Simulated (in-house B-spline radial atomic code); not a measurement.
**RPA and G0W0 on wB97X: Fr-**

Configuration [Rn] 7s2, mean-field start wB97X. Computed with a B-spline radial code for spherical atoms: all electrons, scalar-relativistic (spin-free one-electron X2C), finite nucleus, each spin shell either full or empty, empty states to l = 9 with an (l + 1/2)⁻⁴ tail; G0W0 by contour deformation at full frequency.

The anion's configuration is assumed.

Without the two-electron picture change, the correlation of inner shells comes somewhat too large for so heavy an element.

Command:
```bash
python run_gw.py task.json out
```
Settings (radii: box in bohr, nucleus in fm):
```
Z                        87
electrons                88
configuration            [Rn] 7s2
hamiltonian              x2c
method                   wb97x
lmax                     9
rms_radius               5.6951
spin_polarised           False
box_radius               60
intervals                73
ion_configuration        [Rn] 7s1
```

Time taken, with all properties: 40 s on 1 thread of Arm Neoverse N1 (shared host).

Energies (hartree):

| term | value |
| --- | --- |
| mean-field total | -24266.68507 |
| Hartree-Fock functional on these orbitals | -24258.54792 |
| direct second order | -8.5567 |
| second-order exchange | 2.1082 |
| SOSEX correction | 1.9986 |

**Question.** What is the RPA correlation energy, and what remains with SOSEX?

**Answer.** RPA gives -7.5954 hartree (-2.35 eV per electron); RPA + SOSEX gives -5.5968, and the second-order doubles -6.4484 hartree (no singles). SOSEX takes back 26 % of the RPA value.

Quasi-particle levels (eV):

```tsv
level	occupied	mean field	Σx - vxc	Σc	QP weight	G0W0
7s	yes	-0.632	0.65	?	?	?
```

G0W0 = mean field + (Σx - vxc) + Σc, with Σc (partial-wave tail included) taken at the quasi-particle energy. Only the outer levels were computed. Levels of low weight are left out.

**Question.** Where does G0W0 put 7s?

**Answer.** At -0.600 eV, with Σc = -0.62 eV and a quasi-particle weight of 0.904.

**Question.** What does it cost to remove one electron (to [Rn] 7s1) by differences of total energies, each species on its own start (correlation terms add to the Hartree-Fock functional)?

**Answer.** wB97X 0.696 eV, Hartree-Fock functional -0.123 eV, + RPA 0.417 eV, + RPA + SOSEX 0.297 eV, + second order 0.493 eV.
